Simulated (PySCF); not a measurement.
Species: C3H4ClO2Si (doublet state).
Cartesian coordinates in Å at the GFN2-xTB level; atoms count from 1:
```
atom  x, y, z in Å
Cl1    0.4877   -2.5665    0.8541
C2     0.3100   -0.9430    0.2924
C3     1.3882   -0.1872    0.0902
O4     1.3341    1.0824   -0.3453
Si5   -0.0603    1.7432   -0.9386
O6    -1.1927    0.5776   -0.8487
C7    -1.1017   -0.5020    0.0527
H8     2.3928   -0.5484    0.2627
H9    -0.2994    2.8860   -0.0729
H10   -1.6793   -1.3290   -0.3740
H11   -1.5740   -0.2105    1.0014
```

The species is `ClC1=CO[SiH]OC1` [radical].

Computed with UKS B3LYP, pcH-1 on C Cl H O Si, non-relativistic, mean-field spin-orbit, GIAO in PySCF 2.14.0. The structure is a single GFN2-xTB conformer in the gas phase; no vibrational or solvent corrections. The geometry wasn't refined by DFT: couplings that depend on bond lengths, twists or pyramidal angles can differ widely from those at the functional's own minimum, by a factor of two or more for some ions and for spin on atoms past the first row. The SCF solution wasn't tested for stability.

Q: What is the g tensor, term by term?

A: 
```
                    Δg (ppm)      1     2     3
relativistic mass correction   -168  -168  -168
            gauge correction     92    32    77
   orbital Zeeman/spin–orbit  -1079    -1   168
                       total  -1156  -137    77
```

So g = 2.00116, 2.00218, 2.00240 and g_iso = 2.00191; the tensor is rhombic: the two nearest values differ by 17 % of g3 − g1. Axes: g1 points within 7° of the Si5–H9 bond.

Q: Average each term over the three axes. Which is largest in size?

A: The orbital-Zeeman/spin–orbit term -304, the mass correction -168 and the gauge correction 67 ppm, for a total of -405 ppm. The orbital-Zeeman/spin–orbit term is the largest in size. The mass correction is the same along every axis, so the anisotropy comes from the other two: their spans along these axes are 60 (gauge) and 1247 ppm (orbital Zeeman/spin–orbit).

Q: What effective moment and Curie constant follow for a powder?

A: With the mean of g² = 4.0077 and S(S+1) = 0.75: μ_eff = √(⟨g²⟩S(S+1)) = 1.734 μB and χT = 0.12505·⟨g²⟩·S(S+1) = 0.376 cm³ K/mol (cgs; spin-Hamiltonian part alone).

Q: At 93.548 GHz, how far is the centre of the isotropic spectrum from where a free electron (g = 2.002319) resonates?

A: B = hν/(g μB) with μB/h = 13.99624 MHz/mT gives 3338.03 mT for the free electron and 3338.70 mT at g_iso, 0.68 mT higher.

Q: In a frozen sample, at which fields do the three g values resonate at 9.5, 34, 94 and 263 GHz (hyperfine left aside), and which band first spreads them over more than twice a line width of 0.3 mT?

A: 
```tsv
band	GHz	B(g3) mT	B(g2) mT	B(g1) mT	spread mT
X	9.5	338.97	339.01	339.18	0.21
Q	34.0	1213.16	1213.29	1213.91	0.75
W	94.0	3354.03	3354.38	3356.09	2.07
J	263.0	9384.13	9385.14	9389.91	5.78
```

The spread grows in proportion to the frequency. Q band is the first where it exceeds 0.6 mT.

Largest spin populations (Mulliken): Si5 (+0.78) and H9 (+0.12). Si5 is the only atom above +0.15. The angles at Si5 add up to 324.7°, so it is pyramidal.

The HOMO–LUMO gaps are 5.79 eV among the α and 3.69 eV among the β orbitals.

Run time: the PySCF run behind this (11 atoms in its input) took 88 s (wall time) on one thread of Arm Neoverse N1, with a peak memory of 0.92 GiB. The host was shared, so the time is rough.
